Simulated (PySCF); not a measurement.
Bonding in `O=Cc1ccc(F)cc1`

C7H5FO.
Numbering: `[O:1]=[CH:2][c:3]1[cH:4][cH:5][c:6]([F:7])[cH:8][cH:9]1` (hydrogens: H10 on C2; H11 on C4; H12 on C5; H13 on C8; H14 on C9)

Cartesian coordinates in Å at the GFN2-xTB level; atoms count from 1:
```
atom  x, y, z in Å
O1     3.1595    0.2899   -0.4437
C2     2.2969   -0.5044   -0.1720
C3     0.8647   -0.1955   -0.0644
C4     0.4209    1.1101   -0.2854
C5    -0.9199    1.4195   -0.1894
C6    -1.8109    0.4074    0.1309
F7    -3.1192    0.6994    0.2274
C8    -1.3998   -0.8971    0.3553
C9    -0.0552   -1.1939    0.2560
H10    2.5384   -1.5686    0.0226
H11    1.1501    1.8670   -0.5319
H12   -1.2848    2.4205   -0.3562
H13   -2.1304   -1.6514    0.6013
H14    0.2891   -2.2033    0.4272
```

Bond orders from the PBE0/pcSseg-1 density (PySCF). Geometry: GFN2-xTB, one conformer, isolated molecule.

(1) How far do the computed orders between heavy atoms stray from the drawn ones?

(2) Give the Mayer order of every bond, beside its length.

## Answers

(1) The largest departure is 0.151, at C9–C3 (drawn aromatic, 1.349), counting aromatic bonds as 1.5. The bonds drawn aromatic range from 1.35 to 1.44.

(2) 
| bond | drawn as | length (Å) | Mayer order |
| --- | --- | --- | --- |
| O1–C2 | double | 1.204 | 1.997 |
| C2–C3 | single | 1.469 | 1.025 |
| C3–C4 | aromatic | 1.397 | 1.371 |
| C4–C5 | aromatic | 1.379 | 1.436 |
| C5–C6 | aromatic | 1.386 | 1.403 |
| C6–F7 | single | 1.344 | 0.904 |
| C6–C8 | aromatic | 1.386 | 1.421 |
| C8–C9 | aromatic | 1.381 | 1.429 |
| C9–C3 | aromatic | 1.395 | 1.349 |
| C2–H10 | single | 1.108 | 0.954 |
| C4–H11 | single | 1.080 | 0.954 |
| C5–H12 | single | 1.078 | 0.948 |
| C8–H13 | single | 1.078 | 0.945 |
| C9–H14 | single | 1.080 | 0.966 |

By pair of heavy elements: C–C: lowest C2–C3 (1.025, 1.469 Å), highest C4–C5 (1.436, 1.379 Å).

**Question.** Sum the orders of all bonds at each heavy atom with more than one neighbour and set the sums beside the valence in the SMILES.

**Answer.** C2 3.976 (drawn 4), C3 3.745 (drawn 4), C4 3.761 (drawn 4), C5 3.787 (drawn 4), C6 3.728 (drawn 4), C8 3.795 (drawn 4), C9 3.744 (drawn 4). Orders between atoms that aren't bonded are not in these sums.

For a closed shell the Mayer order of atoms A and B is Σ (PS)μν (PS)νμ over the basis functions μ on A and ν on B, with P the density and S the overlap matrix.

Time and hardware: the PBE0/pcSseg-1 NMR shielding run behind this (14 atoms in its input) needed 26 s of wall time on one thread (processor not recorded).
